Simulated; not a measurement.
Correlation energies from several functionals, in hartree. Species: Fr [Rn] 7s1; Lr3+ [Rn] 5f14. All-electron calculation, non-relativistic Kohn-Sham, PBE, spin-polarised, spherical densities, point nucleus. Program: a radial shooting solver on a logarithmic mesh with Libxc functionals. Every spin shell is full or empty, so the densities are truly spherical. Functionals are evaluated on that one density, not self-consistently.

[
 {"functional": "PW92", "Fr": "-9.0781", "Lr3+": "-10.980"},
 {"functional": "VWN5", "Fr": "-9.1140", "Lr3+": "-11.023"},
 {"functional": "PZ", "Fr": "-9.0887", "Lr3+": "-10.994"},
 {"functional": "Wigner", "Fr": "-4.6666", "Lr3+": "-5.4642"},
 {"functional": "Chachiyo", "Fr": "-8.9815", "Lr3+": "-10.871"},
 {"functional": "PBE", "Fr": "-5.3686", "Lr3+": "-6.6199"},
 {"functional": "LYP", "Fr": "-4.7038", "Lr3+": "-5.6298"},
 {"functional": "P86", "Fr": "-6.0369", "Lr3+": "-7.4004"},
 {"functional": "PW91", "Fr": "-5.7561", "Lr3+": "-7.0802"},
 {"functional": "OP (B88)", "Fr": "-4.6133", "Lr3+": "-5.5637"},
 {"functional": "TPSS", "Fr": "-5.3647", "Lr3+": "-6.6163"},
 {"functional": "r2SCAN", "Fr": "-5.4187", "Lr3+": "-6.6789"},
 {"functional": "B95", "Fr": "-6.6749", "Lr3+": "-8.2989"}
]

Of two timed runs behind this, the shorter took 0.33 s of wall time and the longer 0.37 s, on one thread (processor not recorded).
